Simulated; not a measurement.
`C[SiH]([SiH3])BO` + `NBN` → `C[SiH]([SiH3])BN` + `NBO`  (redistribution)

Computed with an electronic-structure code on PBE0-D4/def2-TZVP structures; ΔE is electronic, products minus reactants. CCSD(T)/CBS is the MP2 limit (def2-TZVPP, def2-QZVPP) plus CCSD(T) − MP2 in def2-TZVPP, frozen cores. This one scheme is used for every species. DFT in def2-TZVPP. B3LYP here is the variant with VWN-RPA as its local correlation; programs differ in this. One conformer a species, not always the lowest.

| level | ΔE (kJ/mol) | difference from CCSD(T)/CBS |
| --- | --- | --- |
| PBE-D4 | -33.5 | -0.4 |
| r2SCAN-D4 | -34.1 | -1.0 |
| PBE0-D4 | -33.6 | -0.5 |
| B3LYP-D4 | -32.5 | 0.6 |
| ωB97X-V | -31.8 | 1.3 |
| ωB97M-V | -33.1 | 0.0 |
| B2PLYP | -32.7 | 0.4 |
| PBE | -33.1 | 0.0 |
| r2SCAN | -33.9 | -0.8 |
| PBE0 | -33.2 | -0.1 |
| B3LYP | -31.9 | 1.2 |
| HF/def2-TZVPP | -29.7 | 3.4 |
| MP2/def2-TZVPP | -34.3 | -1.2 |
| SCS-MP2/def2-TZVPP | -33.4 | -0.3 |
| CCSD/def2-TZVPP | -33.1 | 0.0 |
| CCSD(T)/def2-TZVPP | -34.0 | -0.9 |
| HF/def2-QZVPP | -29.2 | 3.9 |
| MP2/def2-QZVPP | -33.6 | -0.5 |
| SCS-MP2/def2-QZVPP | -32.7 | 0.4 |
| HF/CBS(def2) | -29.2 | 3.9 |
| MP2/CBS(def2) | -33.4 | -0.3 |
| CCSD/CBS(def2) | -32.2 | 0.9 |
| CCSD(T)/CBS | -33.1 | 0 |

Largest T1 diagnostic among the species: 0.014.

In def2-TZVPP, CCSD(T) changes the Hartree–Fock value by −4.3 kJ/mol (the triples alone add −0.9 kJ/mol) and MP2 changes it by −4.7 kJ/mol.

CCSD(T)/CBS has its own doubt, a few kJ/mol and more with outer-core shells, so smaller differences from it don't rank the levels.

Wall-clock times of runs on species here (7 to 15 atoms): PBE-D4/def2-TZVPP single point (4 runs), 1.5 to 3.2 s each; B97M-V/def2-TZVPP single point (3 runs), 3.8 to 5.5 s each; wB97M-V/def2-TZVPP single point (4 runs), 5 to 16 s each; CCSD(T)/def2-TZVPP single point (4 runs), 18 s to 16 min each. They ran on 2 to 4 threads of Arm Neoverse V2 or Intel Xeon 6975P-C (where recorded). Some hosts were shared, so the times are rough. The program was a development build.
